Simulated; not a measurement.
The gradient vanishes at this geometry of CH9NSi2.

```xyz
13

Si     1.0298    -0.4346     1.0574
Si    -0.6167    -0.9695    -0.5375
C     -1.7286     0.5046    -0.9584
N      1.9701     0.9229     0.4906
H      1.9864    -1.5738     1.2373
H      0.3545    -0.2410     2.3943
H      0.0353    -1.4783    -1.7889
H     -1.4536    -2.0859     0.0171
H     -1.1450     1.3251    -1.4001
H     -2.4990     0.2107    -1.6856
H     -2.2346     0.8864    -0.0604
H      2.8231     1.1562     0.9943
H      1.4784     1.7772     0.2398
```
Charge 0, spin multiplicity 1.

Task: Minimum or saddle, according to PBE/def2-TZVP, restricted?

Result: Minimum. Harmonic wavenumbers (cm⁻¹): 43, 109, 148, 175, 202, 390, 400, 421, 481, 600, 644, 665, 702, 766, 809, 846, 861, 896, 912, 928, 1230, 1410, 1413, 1537, 2073, 2131, 2142, 2149, 2975, 3055, 3058, 3470, 3558. Another start of this set ends 11.5 kcal/mol lower at this level (C[SiH2]N[SiH3]; C1).
